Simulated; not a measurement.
Values are calculated unless marked as measured or tabulated.
Ionisation ladder of rhenium, from Re to Re21+. Each ion is in the ground configuration listed by NIST, and IE = E(next ion) - E(this ion). Code: a radial shooting solver on a logarithmic mesh with Libxc functionals. Model: scalar-relativistic Kohn-Sham, exchange-only LDA, spin-polarised, spherical densities, point nucleus; open shells are filled with parallel spins first (spin-orbit coupling, left out, can overturn this in heavy ions).

| species | configuration | E (hartree) | IE, Delta-SCF (eV) | -e(HOMO) (eV) | HOMO | <r> HOMO (bohr) | IE, NIST (eV) | kind | error (eV) |
|---|---|---|---|---|---|---|---|---|---|
| Re | [Xe] 4f14 5d5 6s2 | -16675.0078 | 6.382 | 3.804 | 6s down | 3.41 | 7.834 | exp. | -1.452 |
| Re+ | [Xe] 4f14 5d5 6s1 | -16674.7732 | 16.872 | 13.225 | 6s up | 2.82 | 16.6 | semi-emp. | +0.272 |
| Re2+ | [Xe] 4f14 5d5 | -16674.1532 | 27.494 | 21.853 | 5d up | 1.79 | 27 | theory | +0.494 |
| Re3+ | [Xe] 4f14 5d4 | -16673.1428 | 39.520 | 33.339 | 5d up | 1.69 | 39 | theory | +0.420 |
| Re4+ | [Xe] 4f14 5d3 | -16671.6905 | 52.502 | 45.879 | 5d up | 1.61 | 52 | theory | +0.602 |
| Re5+ | [Xe] 4f14 5d2 | -16669.7611 | 66.267 | 59.284 | 5d up | 1.54 | 67 | theory | -0.733 |
| Re6+ | [Xe] 4f14 5d1 | -16667.3258 | 80.658 | 73.396 | 5d up | 1.48 | 82.71 | semi-emp. | -2.052 |
| Re7+ | [Xe] 4f14 | -16664.3616 | 146.11 | 136.56 | 4f | 0.573 | 144.4 | semi-emp. | +1.7 |
| Re8+ | [Kr] 4d10 4f14 5s2 5p5 | -16658.9921 | 164.83 | 155.53 | 5p down | 1.12 | 165 | theory | -0.2 |
| Re9+ | [Kr] 4d10 4f14 5s2 5p4 | -16652.9347 | 183.73 | 174.37 | 5p down | 1.11 | 187 | theory | -3.3 |
| Re10+ | [Kr] 4d10 4f14 5s2 5p3 | -16646.1829 | 207.94 | 198.05 | 5p up | 1.09 | 208 | theory | -0.1 |
| Re11+ | [Kr] 4d10 4f14 5s2 5p2 | -16638.5413 | 243.29 | 218.13 | 5p up | 1.07 | 236 | theory | +7.3 |
| Re12+ | [Kr] 4d10 4f13 5s2 5p2 | -16629.6004 | 233.24 | 242.72 | 5p up | 1.05 | 268 | theory | -34.8 |
| Re13+ | [Kr] 4d10 4f14 5s2 | -16621.0291 | 293.56 | 276.31 | 4f | 0.549 | 291 | theory | +2.6 |
| Re14+ | [Kr] 4d10 4f13 5s2 | -16610.2409 | 329.02 | 311.07 | 4f down | 0.536 | 330 | theory | -1.0 |
| Re15+ | [Kr] 4d10 4f12 5s2 | -16598.1497 | 365.84 | 347.23 | 4f down | 0.524 | 377 | theory | -11.2 |
| Re16+ | [Kr] 4d10 4f11 5s2 | -16584.7055 | 401.33 | 384.72 | 4f down | 0.513 | 403 | theory | -1.7 |
| Re17+ | [Kr] 4d10 4f12 | -16569.9570 | 423.66 | 404.35 | 4f down | 0.516 | 429 | theory | -5.3 |
| Re18+ | [Kr] 4d10 4f11 | -16554.3880 | 463.16 | 443.24 | 4f down | 0.506 | 476 | theory | -12.8 |
| Re19+ | [Kr] 4d10 4f10 | -16537.3670 | 503.88 | 483.37 | 4f down | 0.496 | 520 | theory | -16.1 |
| Re20+ | [Kr] 4d10 4f9 | -16518.8496 | 545.78 | 524.69 | 4f down | 0.487 | 570 | theory | -24.2 |
| Re21+ | [Kr] 4d10 4f8 | -16498.7926 | 588.80 | 567.17 | 4f down | 0.478 | 620 | theory | -31.2 |

Reference values: NIST Atomic Spectra Database (exp. = measured, semi-emp. = semi-empirical, theory = theoretical value adopted there). Errors are taken from the NIST values before rounding. The ionisation energy per charge of the ion left behind rises most, in proportion, at Re7+ ([Xe] 4f14), from 11.523 to 18.264 eV. Against the entries that are not theoretical the mean signed error is -4.5 % and the largest -18.5 %. Open shells are spherical and high-spin; term and fine-structure splittings are not resolved. Spin-orbit splitting is averaged out at the scalar-relativistic level. Where the value falls from one ion to the next, the NIST configurations are not the lowest of this model.

Cost: 23 timed runs behind this took 0.23 to 0.34 s of wall time each (median 0.28 s), on one thread (processor not recorded).
